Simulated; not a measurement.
The mean radii <r> (bohr) of the occupied orbitals of an atom or ion are listed with their occupations. Calculated with a radial shooting solver on a logarithmic mesh with Libxc functionals: Dirac Kohn-Sham, PBE, spin-unpolarised, spherical densities, point nucleus.

orbital  occ.      <r>
1s1/2       2  0.01237
2s1/2       2  0.05103
2p1/2       2  0.04096
2p3/2       4  0.05204
3s1/2       2   0.1320
3p1/2       2   0.1235
3p3/2       4   0.1424
3d3/2       4   0.1222
3d5/2       6   0.1276
4s1/2       1   0.2669
4p1/2       2   0.2620
4p3/2       4   0.2900
4d3/2       4   0.2767
4d5/2       1   0.2841

Name the element and its charge. Open shells, if any, fill j = l - 1/2 first.

Answer. Z = 98, californium, charge +58: Cf58+ in [Ar] 3d10 4s1 4p6 4d5. The 1s radius gives Z: for a bare nucleus <r> = (2 gamma + 1)/(2Z) with gamma = sqrt(1 - (Z/c)^2), 0.01223 bohr for Z = 98, and screening makes it slightly larger (0.01237 here). The occupations add up to 40, and the charge is Z minus that.

Run time: the run behind this needed 0.12 s of wall time on one thread (processor not recorded).
